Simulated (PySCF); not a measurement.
A series of related molecules.

All values: PBE0/pcSseg-1 (PySCF) at GFN2-xTB geometries, gas phase, one conformer each.

Question: Rank by the highest IAO charge on any atom, highest value first.
A. `F/C=C(\[SiH3])C[SiH3]`
B. `O=C[SiH2]C/C([SiH3])=C\F`
C. `F/C=C(\[SiH3])C[SiH2]N[SiH3]`
D. `COC[SiH2]C/C([SiH3])=C\F`
E. `CCO[SiH2]C/C([SiH3])=C/F`
F. `F/C=C(\[SiH3])C[SiH2]C[SiH3]`

Answer: E (+1.011 e), C (+0.897 e), D (+0.784 e), F (+0.762 e), B (+0.711 e), A (+0.611 e).

Question: Rank by the lowest Hirshfeld charge on any atom, lowest value first.
A. `F/C=C(\[SiH3])C[SiH2]N[SiH3]`
B. `F/C=C(/[SiH3])C[SiH2]S[SiH3]`
C. `F/C=C(\[SiH3])C[SiH2]C[SiH3]`
D. `O=C(O)[SiH2]C/C([SiH3])=C\F`
E. `CCO[SiH2]C/C([SiH3])=C/F`
F. `C(=C(/C[SiH2]C=O)[SiH3])/F`

Answer: A (-0.334 e), D (-0.268 e), C (-0.247 e), E (-0.216 e), B (-0.176 e), F (-0.156 e).

Question: Rank by dipole moment, lowest first.
A. `[CH3:1][CH2:2][O:3][SiH2:4][CH2:5]/[C:6]([SiH3:7])=[CH:8]/[F:9]` with C1–C2–O3–Si4 -176°, C2–O3–Si4–C5 -178°, O3–Si4–C5–C6 59°, Si4–C5–C6–Si7 81°
B. `[CH3:1][CH2:2][SiH2:3][CH2:4]/[C:5]([SiH3:6])=[CH:7]/[F:8]` with C1–C2–Si3–C4 64°, C2–Si3–C4–C5 59°, Si3–C4–C5–Si6 77°
C. `[CH3:1][C:2](=[O:3])[SiH2:4][CH2:5]/[C:6]([SiH3:7])=[CH:8]/[F:9]` with C1–C2–Si4–C5 -175°, C2–Si4–C5–C6 179°, Si4–C5–C6–Si7 -78°
D. `[F:1]/[CH:2]=[C:3](/[SiH3:4])[CH2:5][SiH2:6][S:7][SiH3:8]` with C2–C3–C5–Si6 80°, C3–C5–Si6–S7 82°, C5–Si6–S7–Si8 -179°
E. `[O:1]=[C:2]([OH:3])[SiH2:4][CH2:5]/[C:6]([SiH3:7])=[CH:8]\[F:9]` with O1–C2–O3–H 0°, O1–C2–Si4–C5 22°, C2–Si4–C5–C6 -164°, Si4–C5–C6–Si7 100°
F. `[F:1]/[CH:2]=[C:3](\[SiH3:4])[CH2:5][SiH2:6][CH2:7][SiH3:8]` with C2–C3–C5–Si6 -99°, C3–C5–Si6–C7 58°, C5–Si6–C7–Si8 179°

Answer: D (0.49 D), E (1.10 D), F (1.47 D), B (1.63 D), C (2.12 D), A (2.28 D).

All values together:

```csv
SMILES,change,formula,μ (D),HOMO (eV),LUMO (eV),lowest IAO charge (e),highest IAO charge (e),lowest Hirshfeld charge (e),highest Hirshfeld charge (e)
F/C=C(\[SiH3])C[SiH3],parent,C3H9FSi2,1.62,-7.09,-0.29,-0.519 (C),+0.611 (Si),-0.153 (C),+0.318 (Si)
O=C[SiH2]C/C([SiH3])=C\F,H on Si replaced by CHO,C4H9FOSi2,2.03,-6.96,-1.66,-0.528 (C),+0.711 (Si),-0.156 (O/C),+0.344 (Si)
O=C(O)[SiH2]C/C([SiH3])=C\F,H on Si replaced by COOH,C4H9FO2Si2,1.10,-7.34,-0.56,-0.534 (C),+0.726 (Si),-0.268 (O),+0.341 (Si)
F/C=C(/[SiH3])C[SiH2]C(Cl)Cl,H on Si replaced by CHCl2,C4H9Cl2FSi2,2.02,-7.40,-0.31,-0.533 (C),+0.782 (Si),-0.161 (C),+0.322 (Si)
CC(=O)[SiH2]C/C([SiH3])=C/F,H on Si replaced by COCH3,C5H11FOSi2,2.12,-6.79,-1.13,-0.516 (C),+0.683 (Si),-0.220 (O),+0.329 (Si)
F/C=C(/[SiH3])C[SiH2]S[SiH3],H on Si replaced by SSiH3,C3H11FSSi3,0.49,-7.24,-0.23,-0.529 (C),+0.708 (Si),-0.176 (S),+0.320 (Si)
F/C=C(\[SiH3])C[SiH2]N[SiH3],H on Si replaced by NHSiH3,C3H12FNSi3,1.13,-7.14,-0.49,-0.943 (N),+0.897 (Si),-0.334 (N),+0.371 (Si)
COC[SiH2]C/C([SiH3])=C\F,H on Si replaced by CH2OCH3,C5H13FOSi2,1.16,-7.04,0.06,-0.531 (C),+0.784 (Si),-0.159 (C),+0.338 (Si)
F/C=C(\[SiH3])C[SiH2]C[SiH3],H on Si replaced by CH2SiH3,C4H13FSi3,1.47,-7.06,-0.32,-0.825 (C),+0.762 (Si),-0.247 (C),+0.341 (Si)
CCO[SiH2]C/C([SiH3])=C/F,H on Si replaced by OC2H5,C5H13FOSi2,2.28,-6.88,-0.12,-0.647 (O),+1.011 (Si),-0.216 (O),+0.395 (Si)
CC[SiH2]C/C([SiH3])=C/F,H on Si replaced by C2H5,C5H13FSi2,1.63,-7.02,-0.26,-0.533 (C),+0.754 (Si),-0.157 (C),+0.342 (Si)
```

Conformers: `[F:1]/[CH:2]=[C:3](\[SiH3:4])[CH2:5][SiH3:6]` with C2–C3–C5–Si6 99°; `[O:1]=[CH:2][SiH2:3][CH2:4]/[C:5]([SiH3:6])=[CH:7]\[F:8]` with O1–C2–Si3–C4 -9°, C2–Si3–C4–C5 43°, Si3–C4–C5–Si6 -96°; `[O:1]=[C:2]([OH:3])[SiH2:4][CH2:5]/[C:6]([SiH3:7])=[CH:8]\[F:9]` with O1–C2–O3–H 0°, O1–C2–Si4–C5 22°, C2–Si4–C5–C6 -164°, Si4–C5–C6–Si7 100°; `[F:1]/[CH:2]=[C:3](/[SiH3:4])[CH2:5][SiH2:6][CH:7]([Cl:8])[Cl:9]` with C2–C3–C5–Si6 75°, C3–C5–Si6–C7 162°, C5–Si6–C7–Cl8 61°; `[CH3:1][C:2](=[O:3])[SiH2:4][CH2:5]/[C:6]([SiH3:7])=[CH:8]/[F:9]` with C1–C2–Si4–C5 -175°, C2–Si4–C5–C6 179°, Si4–C5–C6–Si7 -78°; `[F:1]/[CH:2]=[C:3](/[SiH3:4])[CH2:5][SiH2:6][S:7][SiH3:8]` with C2–C3–C5–Si6 80°, C3–C5–Si6–S7 82°, C5–Si6–S7–Si8 -179°; `[F:1]/[CH:2]=[C:3](\[SiH3:4])[CH2:5][SiH2:6][NH:7][SiH3:8]` with C2–C3–C5–Si6 97°, C3–C5–Si6–N7 -51°, C5–Si6–N7–Si8 -175°; `[CH3:1][O:2][CH2:3][SiH2:4][CH2:5]/[C:6]([SiH3:7])=[CH:8]\[F:9]` with C1–O2–C3–Si4 177°, O2–C3–Si4–C5 53°, C3–Si4–C5–C6 -178°, Si4–C5–C6–Si7 96°; `[F:1]/[CH:2]=[C:3](\[SiH3:4])[CH2:5][SiH2:6][CH2:7][SiH3:8]` with C2–C3–C5–Si6 -99°, C3–C5–Si6–C7 58°, C5–Si6–C7–Si8 179°; `[CH3:1][CH2:2][O:3][SiH2:4][CH2:5]/[C:6]([SiH3:7])=[CH:8]/[F:9]` with C1–C2–O3–Si4 -176°, C2–O3–Si4–C5 -178°, O3–Si4–C5–C6 59°, Si4–C5–C6–Si7 81°; `[CH3:1][CH2:2][SiH2:3][CH2:4]/[C:5]([SiH3:6])=[CH:7]/[F:8]` with C1–C2–Si3–C4 64°, C2–Si3–C4–C5 59°, Si3–C4–C5–Si6 77°.

Question: Give the shifts from the parent, `F/C=C(\[SiH3])C[SiH3]`.

Answer: 
```csv
SMILES,change in μ (D),change in HOMO (eV),change in LUMO (eV)
O=C[SiH2]C/C([SiH3])=C\F,+0.41,+0.13,-1.37
O=C(O)[SiH2]C/C([SiH3])=C\F,-0.52,-0.25,-0.27
F/C=C(/[SiH3])C[SiH2]C(Cl)Cl,+0.40,-0.31,-0.02
CC(=O)[SiH2]C/C([SiH3])=C/F,+0.50,+0.30,-0.84
F/C=C(/[SiH3])C[SiH2]S[SiH3],-1.13,-0.15,+0.06
F/C=C(\[SiH3])C[SiH2]N[SiH3],-0.49,-0.05,-0.20
COC[SiH2]C/C([SiH3])=C\F,-0.46,+0.05,+0.35
F/C=C(\[SiH3])C[SiH2]C[SiH3],-0.15,+0.03,-0.03
CCO[SiH2]C/C([SiH3])=C/F,+0.66,+0.21,+0.17
CC[SiH2]C/C([SiH3])=C/F,+0.01,+0.07,+0.03
```

Timing: 11 timed runs behind this (PBE0/pcSseg-1 NMR shielding; inputs of 15 to 22 atoms) took 28 to 70 s of wall time each (median 52 s), on one thread of Arm Neoverse V1 or Intel Xeon at 2.6 GHz. The hosts were shared with other jobs.
